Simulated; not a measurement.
All-electron atom: Ds in [Rn] 5f14 6d9 7s1 (a chosen configuration; the ground configuration is not known).

Calculated with a radial shooting solver on a logarithmic mesh with Libxc functionals: scalar-relativistic Kohn-Sham, PBEsol, spin-polarised, spherical densities, finite nucleus; open shells are filled with parallel spins first (spin-orbit coupling, left out, can overturn this in heavy ions); Fermi nuclear charge, rms radius 6.05 fm (estimated from 0.836 A^(1/3) + 0.57 fm); hard spherical wall at 8 bohr.

Energy parts (eV):
part                       energy
total                 -1215379.78
kinetic                1583227.02
electron-nucleus      -3216958.07
Hartree                 436024.82
exchange-correlation    -17673.55

Orbitals (lengths in bohr, moments of r in powers of bohr; r(max) is where P^2 peaks):
| orbital | occ. | eigenvalue (eV) | <r^2> | r(max) | <r^4> |
|---|---|---|---|---|---|
| 1s up | 1 | -182861.5 | 0.0001501 | 0.005538 | 6.996e-08 |
| 1s down | 1 | -182861.5 | 0.0001501 | 0.005538 | 6.996e-08 |
| 2s up | 1 | -36886.56 | 0.002186 | 0.03556 | 8.625e-06 |
| 2s down | 1 | -36886.52 | 0.002186 | 0.03556 | 8.625e-06 |
| 2p up | 3 | -28084.55 | 0.002233 | 0.03265 | 0.00001010 |
| 2p down | 3 | -28084.52 | 0.002233 | 0.03265 | 0.00001010 |
| 3s up | 1 | -9828.868 | 0.01419 | 0.1026 | 0.0003062 |
| 3s down | 1 | -9828.849 | 0.01419 | 0.1026 | 0.0003062 |
| 3p up | 3 | -7473.920 | 0.01680 | 0.1106 | 0.0004422 |
| 3p down | 3 | -7473.901 | 0.01680 | 0.1106 | 0.0004422 |
| 3d up | 5 | -5985.449 | 0.01431 | 0.09151 | 0.0003551 |
| 3d down | 5 | -5985.422 | 0.01431 | 0.09151 | 0.0003551 |
| 4s up | 1 | -2770.877 | 0.06349 | 0.2275 | 0.005741 |
| 4s down | 1 | -2770.844 | 0.06349 | 0.2275 | 0.005741 |
| 4p up | 3 | -2008.202 | 0.07958 | 0.2532 | 0.009144 |
| 4p down | 3 | -2008.169 | 0.07958 | 0.2532 | 0.009144 |
| 4d up | 5 | -1441.665 | 0.08583 | 0.2559 | 0.01113 |
| 4d down | 5 | -1441.627 | 0.08583 | 0.2559 | 0.01113 |
| 4f up | 7 | -907.3809 | 0.07804 | 0.2159 | 0.01027 |
| 4f down | 7 | -907.3453 | 0.07804 | 0.2159 | 0.01027 |
| 5s up | 1 | -699.4369 | 0.2468 | 0.4545 | 0.08445 |
| 5s down | 1 | -699.3675 | 0.2468 | 0.4545 | 0.08445 |
| 5p up | 3 | -446.8966 | 0.3294 | 0.5186 | 0.1527 |
| 5p down | 3 | -446.8301 | 0.3294 | 0.5186 | 0.1527 |
| 5d up | 5 | -242.6655 | 0.4267 | 0.5715 | 0.2675 |
| 5d down | 5 | -242.5914 | 0.4265 | 0.5715 | 0.2673 |
| 6s up | 1 | -118.1489 | 1.060 | 0.9108 | 1.584 |
| 6s down | 1 | -117.9016 | 1.057 | 0.9105 | 1.575 |
| 5f up | 7 | -55.6083 | 0.6621 | 0.6398 | 0.7567 |
| 5f down | 7 | -55.4765 | 0.6602 | 0.6396 | 0.7500 |
| 6p up | 3 | -52.8546 | 1.701 | 1.109 | 4.271 |
| 6p down | 3 | -52.3711 | 1.690 | 1.108 | 4.208 |
| 7s up | 1 | -8.3993 | 7.763 | 2.222 | 93.25 |
| 7s down | 0 | -7.3647 | 7.974 | 2.222 | 99.69 |
| 6d up | 5 | -6.0598 | 4.446 | 1.499 | 37.15 |
| 6d down | 4 | -5.1621 | 4.445 | 1.489 | 37.89 |
| 7p up | 0 | -0.5245 | 16.60 | 3.401 | 381.3 |
| 7p down | 0 | 0.1480 | 17.43 | 3.535 | 415.8 |
| 7d up | 0 | 5.0220 | 26.30 | 5.223 | 841.5 |
| 7d down | 0 | 5.3701 | 26.62 | 5.265 | 859.0 |
| 6f up | 0 | 7.5330 | 26.94 | 5.308 | 862.3 |
| 6f down | 0 | 7.9108 | 27.52 | 5.364 | 891.9 |

The highest occupied level is 6d down at -5.162 eV. The configuration is held as typed, so some empty levels lie below it. Spin moment in Bohr magnetons: 2. The spin density at the nucleus is 1228 e/bohr^3 (1s 3, 2s -1, 3s 1, 4s 1, 5s 0, 6s -30, 7s 1253). The electron density at the nucleus is 3.357e+07 e/bohr^3 (large components only).

Time and hardware: the calculation behind this needed 0.6 s of wall time on one thread (processor not recorded).
